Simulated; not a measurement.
Al(SMe2)H3 (C₂H₉AlS), relaxed as a singlet with RKS r2SCAN-D4/def2-SVP, starting from the GFN2-xTB geometry. Force threshold 0.02 eV/Å.

Start:

Cartesian coordinates in Å:
```
Al 0.277 0.424 1.821
S 0.029 0.951 -0.569
C -1.504 -0.010 -0.676
C 1.254 -0.305 -1.024
H -1.551 -0.734 0.140
H -1.544 -0.506 -1.641
H -2.322 0.699 -0.590
H 1.346 -1.045 -0.229
H 0.954 -0.771 -1.957
H 2.197 0.215 -1.157
H -0.970 1.261 2.265
H 1.744 0.963 1.918
H 0.090 -1.142 1.699
```

(1) Estimate the energy that the relaxation releases and the steps that it takes.

(2) Does the start keep its bonding and symmetry?

(3) Predict the relaxed structure.

Answers

(1) 20.7 kJ/mol, in 9 steps; 22 s on 4 threads of Arm Neoverse V1 on a shared host. No frequencies were taken in this run, so the end may be a saddle point.

(2) By distances, no bond broke or formed. The bond that changes most is Al1–H12, from 1.57 to 1.60 Å (atoms count from 1). Point group Cs at the start, Cs at the end, both within 0.05 Å.

(3) 
```xyz
13

Al    0.3078    0.5935    1.9274
S     0.0244    0.8319   -0.5135
C    -1.5200   -0.0892   -0.7509
C     1.2347   -0.3854   -1.0994
H    -1.4847   -1.0361   -0.1920
H    -1.6832   -0.2669   -1.8234
H    -2.3278    0.5413   -0.3548
H     1.1406   -1.3185   -0.5242
H     1.0879   -0.5649   -2.1740
H     2.2286    0.0512   -0.9310
H    -0.9387    1.4737    2.4137
H     1.7928    1.1768    2.0664
H     0.1374   -1.0073    1.9557
```
Bond lengths: 2 × C–S 1.81 Å; 1 × Al–S 2.47 Å; 6 × C–H 1.10 Å; 3 × Al–H 1.60 to 1.61 Å.
